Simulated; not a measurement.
Cl2H3Si2 (`[SiH3][Si](Cl)Cl`) radical. Charge 0, multiplicity 2.

```xyz
7

Si   -0.984    0.320   -0.025
Si    1.165   -0.342    0.655
Cl    2.564    0.913   -0.189
Cl    1.528   -2.260    0.000
H    -1.962   -0.605    0.602
H    -1.207    1.705    0.463
H    -1.104    0.270   -1.506
```

Question: List the harmonic frequencies (cm⁻¹, unscaled) at PBE0-D4/def2-TZVP. (An estimate is asked.)

Answer: The calculation gave: 96, 101, 135, 180, 370, 497, 507, 544, 576, 853, 928, 929, 2218, 2239, 2245.

Question: Is this a minimum?

Answer: Yes, all 15 modes are real.

Question: Give the ideal-gas thermochemistry at 298.15 K and 1 bar (rigid rotor, harmonic oscillator; point group Cs, symmetry number 1).

Answer: Zero-point energy 74.3 kJ/mol; H(298) − E = 94.8 kJ/mol; entropy 361.2 J/(mol·K), of which translation 169.6, rotation 118.9, vibration 67.0, electronic 5.8; G(298) − E = -12.8 kJ/mol. Modes under 100 cm⁻¹ are hindered rotations or soft bends, so the harmonic entropy is rough.

Question: Rotational constants (cm⁻¹)?

Answer: 0.07812, 0.06974, 0.03937.

Wall times of runs on this molecule (7 atoms): PBE0-D4/def2-TZVP relaxation, 13 s; PBE0-D4/def2-TZVP vibrational analysis, 52 s. They ran on 4 threads of Intel Xeon 6975P-C. The hosts were shared, and the program was a development build.
